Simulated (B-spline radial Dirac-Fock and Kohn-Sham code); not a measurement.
## Core and valence levels of Ba²⁺

System: barium as Ba²⁺, configuration [Kr] 4d10 5s2 5p6, inside a Watson sphere of charge -2 and radius 3 Å (a model of the Madelung potential; inside it an electron's potential energy is raised by 9.6 eV); nuclear rms radius 4.8378 fm (A = 138).

Method: Dirac-Fock ΔSCF + Breit + QED. Computed with a radial B-spline solver. The model has no electron correlation. Energies are counted from the vacuum level.

All terms are in eV, carry their sign (relaxation lowers the binding energy) and add up to the binding energy; ⟨r⟩ is the mean radius of the orbital in the initial state.

```tsv
subshell	−ε (Koopmans)	relaxation	Breit	QED	binding energy	⟨r⟩ (bohr)
K (1s)	37658.6	-68.68	-91.98	-47.07	37450.8	0.026
L1 (2s)	6059.1	-36.49	-8.96	-6.05	6007.5	0.109
L2 (2p1/2)	5692.0	-40.28	-15.06	0.39	5637.0	0.092
L3 (2p3/2)	5308.9	-38.72	-9.80	-0.29	5260.1	0.098
M1 (3s)	1326.3	-15.73	-1.32	-1.27	1307.9	0.290
M2 (3p1/2)	1171.3	-16.34	-2.39	0.08	1152.7	0.281
M3 (3p3/2)	1095.4	-15.70	-1.37	-0.05	1078.3	0.292
M4 (3d3/2)	826.9	-17.51	-0.78	0.13	808.7	0.264
M5 (3d5/2)	810.9	-17.25	-0.38	0.08	793.4	0.267
N1 (4s)	281.5	-5.47	-0.20	-0.27	275.5	0.674
N2 (4p1/2)	222.8	-5.28	-0.39	0.03	217.1	0.697
N3 (4p3/2)	206.8	-5.01	-0.18	0.00	201.6	0.723
N4 (4d3/2)	108.9	-4.59	-0.03	0.03	104.3	0.795
N5 (4d5/2)	106.1	-4.49	0.04	0.02	101.7	0.805
O1 (5s)	45.74	-0.76	-0.02	-0.04	44.91	1.657
O2 (5p1/2)	28.16	-0.68	-0.04	0.01	27.45	1.854
O3 (5p3/2)	25.86	-0.61	-0.01	0.00	25.24	1.928
```

For the deepest level, K (1s), the Breit terms make up -0.246 % of the binding energy, QED -0.126 % and orbital relaxation -0.183 %.
